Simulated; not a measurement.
Reactions of C$_{4}$H$_{4}$OS, SMILES `C=CSC#CO`.

Gas-phase electronic energies from the program, PBE0-D4/def2-TZVP geometries. CBS: MP2 limit from def2 TZ/QZ plus the TZ coupled-cluster correction, frozen cores. This one scheme is used for every species, atoms too. Functionals use def2-TZVPP. B3LYP here is the variant with VWN-RPA as its local correlation; programs differ in this. Open shells (•) are unrestricted, without spin–orbit coupling. Spin–orbit coupling would lower the free atoms: a little for C, O, S. For Se outer-core shells are correlated without core-valence functions, so the limit isn't a true one: a few kJ/mol of doubt a bond, and 10 to 20 or more in all where bonds break to atoms. Scalar relativity is left out up to krypton. One conformer a species, not always the lowest.

| reaction | B2PLYP (kcal/mol) | B3LYP-D4 (kcal/mol) | MP2/CBS(def2) (kcal/mol) | PBE0-D4 (kcal/mol) | CCSD(T)/CBS(def2) (kcal/mol) |
| --- | --- | --- | --- | --- | --- |
| `C=CSC#CO` → `CC#COC=S` | -2.5 | -1.5 | -0.5 | -0.4 | -0.9 |
| `C=CSC#CO` + H₂Se → `OC#C[SeH]` + `C=CS` | 2.4 | 3.2 | 2.6 | 3.3 | 2.3 |
| `C=CSC#CO` → 4 C• + 4 H• + O• + S• | 992.2 | 1001.7 | 1031.6 | 1015.1 | 997.8 |
| `C=CSC#CO` + NH₃ → `NC#CO` + `C=CS` | 9.4 | 9.0 | 12.2 | 8.8 | 10.2 |

Largest T1 diagnostic: 0.016, for `CC#COC=S`.

Wall-clock times of runs on species here (3 to 10 atoms): PBE0-D4/def2-TZVPP single point (7 runs), 0.46 to 4.8 s each; PBE0-D4/def2-TZVP vibrational analysis (5 runs), 4.5 to 66 s each. They ran on 2 to 4 threads of various AMD EPYC, Arm Neoverse and Intel Xeon processors. The hosts were shared with other jobs. The program was a development build.
